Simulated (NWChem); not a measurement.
# BH$_{5}$S; SMILES of its parts B.S

```xyz
7

B     -0.0002    -1.4593     0.0077
H      1.0143    -1.6735     0.6209
H     -1.0188    -1.6731     0.6143
H      0.0035    -1.7377    -1.1607
S      0.0000     0.6126     0.0598
H      0.9840     0.9580    -0.7993
H     -0.9783     0.9583    -0.8057
```
Atoms are numbered in this order, from 1.

All runs: NWChem. Pople sets run with spherical d functions. Coordinates come from a B3LYP/6-31G* (spherical d) optimisation. Level: PBE0/6-31+G*; the question gives the wavelength of the field.

Question: Predict the results for field 1065 nm. Quantities: isotropic polarisability (bohr³); anisotropy (bohr³).

Answer: 
* **isotropic polarisability (bohr³)**: 37.1
* **anisotropy (bohr³)**: 11.4
